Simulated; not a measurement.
Molecular dynamics of NaW₉S₁₈

The input (input.yaml):

```yaml
accuracy: low
crystal:
  lattice:
    - [9.54, 0.0, 0.0]
    - [-4.77, 8.261882, 0.0]
    - [0.0, 0.0, 15.15]
  atoms:
    - { symbol: W, position: [0.00017848, 0.00012967, 0.17034591] }
    - { symbol: S, position: [0.22216924, 0.11115583, 0.27303268] }
    - { symbol: S, position: [0.22225351, 0.1112556, 0.06749878] }
    - { symbol: W, position: [-0.00041921, 0.33248763, 0.16982989] }
    - { symbol: S, position: [0.2226096, 0.44403753, 0.27193453] }
    - { symbol: S, position: [0.22257354, 0.44413785, 0.06771511] }
    - { symbol: W, position: [-0.00047337, 0.66712877, 0.16980898] }
    - { symbol: S, position: [0.22279305, 0.77890849, 0.2717603] }
    - { symbol: S, position: [0.2226121, 0.77857538, 0.06773108] }
    - { symbol: W, position: [0.33412619, 0.00162406, 0.17038652] }
    - { symbol: S, position: [0.55561869, 0.11115349, 0.27302574] }
    - { symbol: S, position: [0.55562081, 0.11123628, 0.06749014] }
    - { symbol: W, position: [0.33403853, 0.33273366, 0.17045512] }
    - { symbol: S, position: [0.55561248, 0.44459522, 0.27304801] }
    - { symbol: S, position: [0.55554978, 0.44450018, 0.06752569] }
    - { symbol: W, position: [0.33424908, 0.66711521, 0.16981341] }
    - { symbol: S, position: [0.55560417, 0.7778565, 0.27277822] }
    - { symbol: S, position: [0.5560013, 0.7780353, 0.06751087] }
    - { symbol: W, position: [0.66659469, 0.00013419, 0.17034094] }
    - { symbol: S, position: [0.88886834, 0.11109779, 0.27277091] }
    - { symbol: S, position: [0.88868913, 0.11072872, 0.06751563] }
    - { symbol: W, position: [0.66527629, 0.33271009, 0.17043683] }
    - { symbol: S, position: [0.88800389, 0.44398677, 0.27188743] }
    - { symbol: S, position: [0.888195, 0.44412883, 0.06772127] }
    - { symbol: W, position: [0.66661167, 0.66657524, 0.17035942] }
    - { symbol: S, position: [0.88890251, 0.77784528, 0.27278071] }
    - { symbol: S, position: [0.88868524, 0.77803365, 0.06751067] }
    - { symbol: Na, position: [0.11202647, 0.55902868, 0.40995562] }
magnetization:
  spin_polarized: true
basis:
  ecutwfc: 420.0
kpoints:
  mp_grid: { grid: [1, 1, 1] }
hamiltonian:
  xc: pbe
scf:
  occupations: { method: fermi_dirac, width: 0.05 }
  lower_state_search: "off"
md:
  timestep: 3.0
  n_steps: 260
  ensemble: nvt_nose_hoover
  temperature: 300.0
  initial_velocities: maxwell_boltzmann
  seed: 708188
  nose_hoover: { tau: 200.0, chain_length: 5 }
```

Command:

```bash
$ dft run input.yaml --threads 4 --pin off --max-ram 10240MiB --backend cpu --events-out ev --progress --plain --runs-dir out
```

It starts from a relaxed structure.

Output, in part (warnings, step lines):

```
md step     0: t =     0.00 fs  T =   300.0 K  F+E_penalty+E_count = -111208.92494626 eV  E_kin = 1.047006 eV  conserved = -111207.87794027 eV  (20 SCF iters)
md step     1: t =     3.00 fs  T =   291.1 K  F+E_penalty+E_count = -111208.89339880 eV  E_kin = 1.015847 eV  conserved = -111207.87755335 eV  (9 SCF iters)
md step     2: t =     6.00 fs  T =   266.0 K  F+E_penalty+E_count = -111208.80511781 eV  E_kin = 0.928492 eV  conserved = -111207.87664427 eV  (10 SCF iters)
md step     3: t =     9.00 fs  T =   228.9 K  F+E_penalty+E_count = -111208.67429500 eV  E_kin = 0.799012 eV  conserved = -111207.87536265 eV  (10 SCF iters)
md step     4: t =    12.00 fs  T =   185.5 K  F+E_penalty+E_count = -111208.52106394 eV  E_kin = 0.647356 eV  conserved = -111207.87391383 eV  (15 SCF iters)
md step     5: t =    15.00 fs  T =   142.1 K  F+E_penalty+E_count = -111208.36822303 eV  E_kin = 0.496097 eV  conserved = -111207.87252876 eV  (15 SCF iters)
md step     6: t =    18.00 fs  T =   105.1 K  F+E_penalty+E_count = -111208.23758055 eV  E_kin = 0.366804 eV  conserved = -111207.87142836 eV  (15 SCF iters)
md step     7: t =    21.00 fs  T =    79.3 K  F+E_penalty+E_count = -111208.14649548 eV  E_kin = 0.276648 eV  conserved = -111207.87077908 eV  (15 SCF iters)
[... lines left out ...]
Error: SIGTERM received: cancelled by the caller after 8 completed SCF iterations
```

The steps, from the saved trajectory:

| time (fs) | T (K) | potential energy less start (eV) | conserved less start (meV/atom) |
| --- | --- | --- | --- |
| 0 | 300 | 0.000 | 0.00 |
| 24 | 68 | 0.820 | 0.26 |
| 48 | 214 | 0.315 | 0.04 |
| 72 | 28 | 0.983 | 0.27 |
| 96 | 240 | 0.264 | 0.05 |
| 120 | 117 | 0.736 | 0.23 |
| 144 | 248 | 0.319 | 0.08 |
| 168 | 102 | 0.872 | 0.25 |
| 192 | 220 | 0.494 | 0.12 |
| 216 | 134 | 0.827 | 0.24 |
| 240 | 253 | 0.442 | 0.11 |
| 264 | 145 | 0.852 | 0.24 |
| 288 | 234 | 0.570 | 0.14 |
| 312 | 138 | 0.936 | 0.27 |
| 336 | 273 | 0.500 | 0.12 |
| 360 | 163 | 0.923 | 0.27 |
| 384 | 284 | 0.539 | 0.13 |
| 408 | 137 | 1.092 | 0.31 |
| 432 | 278 | 0.633 | 0.14 |
| 456 | 156 | 1.095 | 0.29 |
| 480 | 307 | 0.607 | 0.16 |
| 504 | 223 | 0.939 | 0.29 |
| 528 | 321 | 0.634 | 0.20 |
| 552 | 213 | 1.042 | 0.27 |
| 576 | 252 | 0.930 | 0.22 |
| 600 | 185 | 1.197 | 0.30 |
| 624 | 310 | 0.784 | 0.21 |
| 648 | 288 | 0.903 | 0.28 |
| 672 | 326 | 0.799 | 0.24 |
| 696 | 234 | 1.152 | 0.30 |
| 720 | 267 | 1.056 | 0.24 |
| 744 | 261 | 1.113 | 0.28 |

The calculation hadn't finished when its time ran out. The conserved energy stayed within 0.39 meV per atom of its start (net change 0.34 meV per atom), so the integration is sound. The mean temperature of the second half is 16 % below the set value. The run was cut off by its time limit. A run of 0.76 ps of so small a system gives no equilibrium averages. Limits of this set-up: coarse k mesh, slab without dipole correction, a typed lattice constant that wasn't relaxed here, low accuracy level.

Mean squared displacements from the first frame to the last, about the centre of mass: W 0.00 Å², S 0.01 Å², Na 0.07 Å².

Last frame:

```xyz
28
Lattice="9.5400 0.0000 0.0000 -4.7700 8.2619 0.0000 0.0000 0.0000 15.1500" Properties=species:S:1:pos:R:3
W -0.063 0.038 2.622
S 1.566 0.973 4.153
S 1.478 1.025 1.042
W -1.587 2.743 2.563
S -0.036 3.699 4.173
S -0.032 3.766 1.076
W -3.176 5.522 2.624
S -1.675 6.516 4.171
S -1.586 6.432 0.964
W 3.108 -0.009 2.530
S 4.642 0.847 4.142
S 4.767 0.923 1.023
W 1.640 2.804 2.586
S 3.257 3.676 4.189
S 3.223 3.643 1.104
W 0.031 5.536 2.632
S 1.658 6.441 4.046
S 1.658 6.334 1.036
W 6.357 0.016 2.515
S 7.928 0.774 4.096
S 7.952 0.892 1.018
W 4.762 2.698 2.572
S 6.394 3.638 4.054
S 6.301 3.610 1.002
W 3.263 5.476 2.542
S 4.856 6.436 4.164
S 4.830 6.456 1.035
Na -1.730 4.391 6.221
```

Run time: 39 min on 4 threads of Intel(R) Xeon(R) Platinum 8488C (Sapphire Rapids) (shared host), peak memory 1.9 GiB.
